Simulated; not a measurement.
One change: `FC(F)(F)C[O][AlH2]` becomes `[F][GeH2][O]C(F)(F)F`.

PBE0-D4/def2-TZVP geometries, multiplicity 1. Each molecule was computed in one conformer, which needn't be the lowest. `FC(F)(F)C[O][AlH2]` holds a close contact that its SMILES doesn't draw: Al···F 2.25 Å.

Scalar relativity is left out up to krypton.

| property | `FC(F)(F)C[O][AlH2]` |
| --- | --- |
| HOMO–LUMO gap (ωB97M-V/def2-TZVPP) / eV | 11.43 |
| HOMO–LUMO gap (PBE/def2-TZVPP) / eV | 5.34 |
| HOMO–LUMO gap (PBE0/def2-TZVPP) / eV | 7.59 |
| HOMO energy (B3LYP/def2-TZVPP) / eV | -7.88 |
| LUMO energy (ωB97M-V/def2-TZVPP) / eV | 1.08 |
| HOMO energy (PBE0/def2-TZVPP) / eV | -8.07 |

(1) What does the change do to each property? (Best estimate.)

## Answers

(1) The calculation gave: 
| property | `[F][GeH2][O]C(F)(F)F` | shift |
| --- | --- | --- |
| HOMO–LUMO gap (ωB97M-V/def2-TZVPP) / eV | 14.14 | 2.71 |
| HOMO–LUMO gap (PBE/def2-TZVPP) / eV | 7.35 | 2.01 |
| HOMO–LUMO gap (PBE0/def2-TZVPP) / eV | 9.96 | 2.37 |
| HOMO energy (B3LYP/def2-TZVPP) / eV | -9.96 | -2.08 |
| LUMO energy (ωB97M-V/def2-TZVPP) / eV | 1.61 | 0.53 |
| HOMO energy (PBE0/def2-TZVPP) / eV | -10.20 | -2.13 |

With PBE0 the HOMO falls by 2.13 eV and the LUMO rises by 0.25 eV, so the gap widens by about 2.38 eV. PBE moves the HOMO by -1.85 eV and ωB97M-V by -2.18 eV.

B3LYP here is the variant with VWN-RPA as its local correlation; programs differ in this.

Positive LUMOs are unbound, so they and the gaps depend on the basis.

Wall times of runs on species here (9 to 11 atoms): PBE0-D4/def2-TZVPP single point (2 runs), 4.3 to 9 s each on 2 to 4 threads; B97M-V/def2-TZVPP single point, 14 s on 4 threads; PBE0-D4/def2-TZVP relaxation (2 runs), 49 to 61 s each on 2 to 4 threads, plus one NVIDIA H100 GPU for one of the runs; PBE0-D4/def2-TZVP vibrational analysis, 4.2 min on 4 threads. They ran on AMD EPYC 7R13 or Arm Neoverse V1. The hosts and some GPUs were shared, and the program was a development build.
